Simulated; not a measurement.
Q: Name a neutral molecule of C, In, O and H with HOMO energy (ωB97M-V/def2-TZVPP) between -10.25 and -9.95 eV and LUMO energy (ωB97M-V/def2-TZVPP) between -0.10 and 0.20 eV (PBE0-D4/def2-TZVP geometry).

A: `C[O][In]([OH])[O]C(C)C` (-10.01 eV, 0.18 eV); `C[O][In]([OH])[OH]` (-10.19 eV, 0.00 eV); `C[O][In]([O]C)[O]C` (-10.06 eV, 0.09 eV). Other molecules can fit too; these were computed, each in one conformer that needn't be the lowest.

Wall time of a run on species here: PBE0-D4/def2-TZVP vibrational analysis, 3.6 min. It ran on one NVIDIA H100 GPU, with 2 threads of AMD EPYC 7R13. Shared host and GPU; development build.
